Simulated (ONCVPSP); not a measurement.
## lawrencium, ONCV: configuration errors across variants

Lr (Z = 103), optimised norm-conserving Vanderbilt (ONCV), made with ONCVPSP 4.0.1 (LDA (Perdew-Wang 92), scalar-relativistic). Core [Xe] 4f14 5d10, reference 5f14 6s2 6p6 7s2 7p1. Waves: 6s+7s: rc 2.10 bohr, ncon 4, nbas 8, qcut 4.4 1/bohr, 2 projectors; 6p+7p: rc 1.95 bohr, ncon 4, nbas 7, qcut 6.5 1/bohr, 2 projectors; d scattering state at 0.11 Ha: rc 1.60 bohr, ncon 4, nbas 8, qcut 6.7 1/bohr, 2 projectors, debl 2.5 Ha; 5f: rc 0.80 bohr, ncon 4, nbas 8, qcut 15 1/bohr, 1 projector. Local part: polynomial inside 0.70 bohr (lpopt 5, dvloc0 0 Ha). Core correction: Teter function, fcfact 3.75, rcfact 1.05.

In the d channel the program set the typed energies aside and used 0.050, 2.550 Ha.

All-electron excitation energies from the reference (eV): (1) 5f14 6s2 6p6 7s2 7p0 3.981; (2) 5f14 6s2 6p6 7s1 7p0 19.148; (3) 5f14 6s2 6p5 7s2 7p1 38.003.

3 further variants failed, have other tests or another functional or relativity, and are left out.

A true bound ghost makes a file unfit for plane-wave use even where its test errors are small: the radial tests pick states by their node count and pass the ghost by.

Errors AE − PS in meV (a dash: test not solved or not reliable):

```tsv
change	(1)	(2)	(3)	bound ghosts	GHOST(+) flags above zero
base	-2.6	-10	-76	s, p, d	s
local potential polynomial inside 0.50 bohr (lpopt 3, dvloc0 1 Ha)	-2.7	-12	-87	s, p, d	p
core correction Teter function, fcfact 2.4, rcfact 1.05	-2.6	-10	-75	s, p, d	s
```

(1) Give the same row for: s: nproj 3.

Answers

(1) -2.7, -12, -86; bound ghosts: s, p, d; GHOST(+) flags above zero: s.

Timing: 4 timed runs behind this took 7 to 7.5 s of wall time each, on one thread (processor not recorded).
